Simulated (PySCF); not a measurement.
Isomers of C9H8ClN, from PySCF 2.14.0, PBE0-D3(BJ)/def2-SVP geometry optimisation, gas phase. One conformer each, no zero-point energy, no frequencies.

**Question.** Which isomer lies lowest at this level?
A. `[CH2:1]=[C:2]([Cl:3])/[CH:4]=[N:5]/[c:6]1[cH:7][cH:8][cH:9][cH:10][cH:11]1` with C1–C2–C4–N5 -179°, C4–N5–C6–C7 39°: A = 2775, B = 420.9, C = 377.9 MHz, dipole 2.51 D
B. `CC1=CC(Cl)=CC2=CC=CN12`: A = 1842, B = 706.4, C = 512.2 MHz, dipole 2.32 D
C. `[CH2:1]=[CH:2]/[N:3]=[CH:4]\[c:5]1[cH:6][cH:7][cH:8][cH:9][c:10]1[Cl:11]` with C1–C2–N3–C4 -64°, N3–C4–C5–C6 -35°: A = 1295, B = 793.4, C = 549.3 MHz, dipole 2.84 D

**Answer.** B. That is `c12cccn1c(cc(c2)Cl)C`, 29.9 kcal/mol below the next.

```tsv
SMILES	mapped SMILES	E (Eh)	relative (kcal/mol)	relative (kJ/mol)	dipole (D)
Cc1cc(Cl)cc2cccn12	[CH3:1][c:2]1[cH:3][c:4]([Cl:5])[cH:6][c:7]2[cH:8][cH:9][cH:10][n:11]12	-861.69264	0.0	0.0	2.32
C=C(Cl)/C=N/c1ccccc1	[CH2:1]=[C:2]([Cl:3])/[CH:4]=[N:5]/[c:6]1[cH:7][cH:8][cH:9][cH:10][cH:11]1	-861.64502	29.9	125.0	2.51
C=C/N=C\c1ccccc1Cl	[CH2:1]=[CH:2]/[N:3]=[CH:4]\[c:5]1[cH:6][cH:7][cH:8][cH:9][c:10]1[Cl:11]	-861.63695	34.9	146.2	2.84
```

As drawn, the highest has a C=N bond and a C=C bond outside aromatic rings, which the lowest lacks.

Cost: 3 timed runs behind this (PBE0-D3(BJ)/def2-SVP geometry optimisation; inputs of 19 atoms) took 3.6 to 6.1 min of wall time each, on one thread of Arm Neoverse V1 (where recorded). Some hosts were shared with other jobs, which can slow a run.
